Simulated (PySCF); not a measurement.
C8H7Br.
Numbering: `[Br:1][C:2]1=[CH:3][C@@H:4]2[CH:5]=[CH:6][C@H:7]1[CH:8]=[CH:9]2` (hydrogens: H10 on C3; H11 on C4; H12 on C5; H13 on C6; H14 on C7; H15 on C8; H16 on C9)

Computed by this run: PBE0-D3(BJ)/def2-SVP geometry optimisation, gas phase in PySCF; density fitting, grid level 2; the optimiser is geomeTRIC in internal coordinates, started from a GFN2-xTB structure.

Geometry at step 0:
```
atom  x, y, z in Å
Br1     2.7514   -0.7194    1.7605
C2      1.1180   -0.4189    0.8636
C3     -0.0424   -0.9795    1.1676
C4     -1.1596   -0.5200    0.2557
C5     -0.6801   -0.8230   -1.1531
C6      0.4845   -0.2726   -1.4464
C7      1.0745    0.5382   -0.3070
C8      0.0029    1.5476    0.0622
C9     -1.1616    0.9959    0.3538
H10    -0.2221   -1.6829    1.9590
H11    -2.1184   -0.9726    0.4959
H12    -1.2767   -1.4331   -1.8058
H13     1.0102   -0.3490   -2.3802
H14     2.0385    0.9847   -0.5387
H15     0.2311    2.5973    0.0642
H16    -2.0577    1.5162    0.6372
```

Problem. Give the atomic forces at this geometry.

Solution. 
| atom | Fx (eV/Å) | Fy (eV/Å) | Fz (eV/Å) |
| --- | --- | --- | --- |
| Br1 | -0.244 | 0.032 | -0.125 |
| C2 | 0.771 | -0.142 | 0.421 |
| C3 | -0.055 | -0.104 | 0.104 |
| C4 | 0.234 | 0.149 | -0.101 |
| C5 | -0.212 | -0.102 | 0.030 |
| C6 | 0.194 | 0.061 | -0.052 |
| C7 | -0.140 | -0.057 | 0.021 |
| C8 | 0.182 | 0.103 | -0.021 |
| C9 | -0.224 | -0.080 | 0.049 |
| H10 | -0.009 | -0.382 | 0.463 |
| H11 | -0.258 | -0.130 | 0.073 |
| H12 | -0.284 | -0.348 | -0.457 |
| H13 | 0.240 | -0.106 | -0.572 |
| H14 | 0.241 | 0.086 | -0.023 |
| H15 | 0.044 | 0.628 | 0.031 |
| H16 | -0.480 | 0.392 | 0.160 |

The largest, 0.89 eV/Å, acts on C2; the rms over all components is 0.264 eV/Å. The forces sum to zero within rounding, as they must for an isolated molecule in no field.

Problem. Give the force on C2 in Eh/bohr and in nN.

Solution. 0.890 eV/Å ÷ 51.422 = 0.01731 Eh/bohr, and 0.890 eV/Å × 1.602 = 1.43 nN.

Problem. How far is this geometry from the end of the optimisation?

Solution. 0.073 eV above it, and 0.026 Å rms away after alignment. The bonds farthest from their final lengths, with half the difference of the two atoms' forces along the bond (positive lengthens):

```json
{"bond": "C3–C4", "now (Å)": "1.514", "final (Å)": "1.531", "force along bond (eV/Å)": "-0.01"}
{"bond": "C5–H12", "now (Å)": "1.074", "final (Å)": "1.091", "force along bond (eV/Å)": "+0.24"}
{"bond": "C9–H16", "now (Å)": "1.074", "final (Å)": "1.091", "force along bond (eV/Å)": "+0.24"}
{"bond": "C2–C7", "now (Å)": "1.513", "final (Å)": "1.529", "force along bond (eV/Å)": "+0.19"}
{"bond": "C8–H15", "now (Å)": "1.074", "final (Å)": "1.091", "force along bond (eV/Å)": "+0.24"}
{"bond": "C6–H13", "now (Å)": "1.074", "final (Å)": "1.091", "force along bond (eV/Å)": "+0.24"}
```

The angle farthest from its final value is C4–C9–H16, 120.1° against 121.3°.

Of the 6 listed bonds off by 0.010 Å or more, this force points towards the final length in 5.

What follows is the cost of the whole optimisation. On AMD EPYC 9R45, one thread, shared host, this took 46 s wall and 0.94 GiB of memory at its peak.
